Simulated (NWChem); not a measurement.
```json
[
 {"": "A", "SMILES": "[SiH3][Be][I]", "formula": "BeSiH3I", "geometry optimised at": "PBE0/def2-SVP"},
 {"": "B", "SMILES": "[CH3][SbH2]", "formula": "CH5Sb", "geometry optimised at": "PBE0/def2-SVP"},
 {"": "C", "SMILES": "[TeH]I", "formula": "HTeI", "geometry optimised at": "PBE-D3(BJ)/def2-SVP"},
 {"": "D", "SMILES": "[Cd]", "formula": "Cd", "geometry optimised at": "none"}
]
```

Rank by static isotropic polarisability, lowest first, as NWChem gives it at PBE0/def2-SVPD; def2 core potentials past Kr.

D (48.6 bohr³), B (59.3 bohr³), C (79.6 bohr³), A (85.4 bohr³)
